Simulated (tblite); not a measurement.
Compound: C4H10FNSi2.
Geometry (GFN2-xTB, Å), atoms numbered from 1 in this order:
```
atom  x, y, z in Å
F1     3.039    1.305    0.440
Si2    2.192    0.085   -0.185
N3     0.566    0.489    0.119
C4     0.000    1.843    0.106
Si5   -1.783    1.146    0.144
C6    -0.612   -0.343    0.065
C7    -0.666   -1.688    0.728
C8    -0.676   -1.591   -0.768
H9     2.573   -1.111    0.551
H10    2.615    0.074   -1.587
H11    0.279    2.402   -0.789
H12    0.336    2.418    0.971
H13   -2.539    1.324    1.383
H14   -2.613    1.378   -1.038
H15    0.232   -2.048    1.205
H16   -1.577   -1.976    1.232
H17   -1.594   -1.818   -1.292
H18    0.219   -1.882   -1.297
```

Computed values, GFN2-xTB/tblite, gas phase, harmonic and unscaled. This tight-binding method is rough: wavenumbers can miss measured ones by several per cent, in bad cases by 10 to 20. Modes of hydrogen on silicon can be 10 to 20 % off. One conformer, not necessarily the lowest.

Harmonic wavenumbers (cm⁻¹): 41.2, 60.3, 121.5, 150.3, 195.9, 204.4, 309.6, 383.2, 419.4, 432.0, 482.2, 525.9, 559.1, 573.9, 620.1, 700.7, 739.0, 743.6, 750.0, 776.9, 798.3, 807.8, 817.6, 892.2, 938.1, 985.8, 1042.8, 1052.9, 1093.0, 1116.6, 1135.6, 1146.6, 1196.2, 1278.2, 1365.6, 1427.0, 1471.5, 1479.0, 2230.5, 2265.4, 2278.2, 2321.5, 2928.2, 2960.6, 3072.0, 3075.5, 3086.6, 3104.1.

A = 2252, B = 1076, C = 799.1 MHz; mass 147.034 u (most abundant isotopes); point group C1, symmetry number 1.

Q: What is the zero-point energy?

A: ½Σν̃ = 28078 cm⁻¹ = 80.28 kcal/mol.

Q: Give the ideal-gas entropy at 298.15 K and 1 bar in the rigid-rotor, harmonic-oscillator model (classical rotation).

A: Translation 40.89, rotation 29.50, vibration 29.32: S = 99.7 cal/(mol K).

Q: And Cp and H(298.15 K) − H(0)?

A: Cp = 40.57 cal/(mol K), of which vibrations give 32.63 (their classical limit is 48 R = 95.4); H(298.15 K) − H(0) = 7.04 kcal/mol without the zero-point energy, 4.67 from vibrations.

Q: Blend soft modes into free rotors: weight 1/[1 + (100 cm⁻¹/ν̃)⁴] for the oscillator and the rest for a rotor with moment μB/(μ + B), μ = h/(8π²ν), B = 10⁻⁴⁴ kg m². What vibrational entropy results?

A: 26.79 cal/(mol K) in place of 29.32, which changes −T·S at 298.15 K by +0.76 kcal/mol.

Q: Which modes carry the vibrational entropy at 298.15 K?

A: 41.2 cm⁻¹: 5.20; 60.3 cm⁻¹: 4.45; 121.5 cm⁻¹: 3.08; 150.3 cm⁻¹: 2.67; 195.9 cm⁻¹: 2.17; 204.4 cm⁻¹: 2.09 cal/(mol K); the other 42 give 9.67 together.

Q: How do the functions run with temperature in this model?

A: 
```
 T (K)  S (cal/(mol K))  Cp (cal/(mol K))  H − H(0) (kcal/mol)  G − H(0) (kcal/mol)  ln q(vib)
    50             59.6              13.0                 0.51                -2.47       0.61
   100             70.2              18.1                 1.29                -5.73       1.80
373.15            109.7              48.4                10.39               -30.54       8.87
   500            125.4              59.0                17.23               -45.47      12.27
   750            152.2              72.8                33.85               -80.28      18.75
  1000            174.4              81.4                53.20              -121.18      24.72
```

q(vib) and H(0) count from the zero-point level.

Hindered rotation and anharmonicity are outside this model. Other conformers, if any are populated, would add a mixing term that is left out. The structure is chiral; the term R ln 2 for an equal mix with its mirror image is left out.

On an Arm Neoverse V1 with one thread, no GPU, shared host with 32 logical CPUs at a one-minute load of 39, this took 0.8 s of wall time. This covers the Hessian and the dipole derivatives.
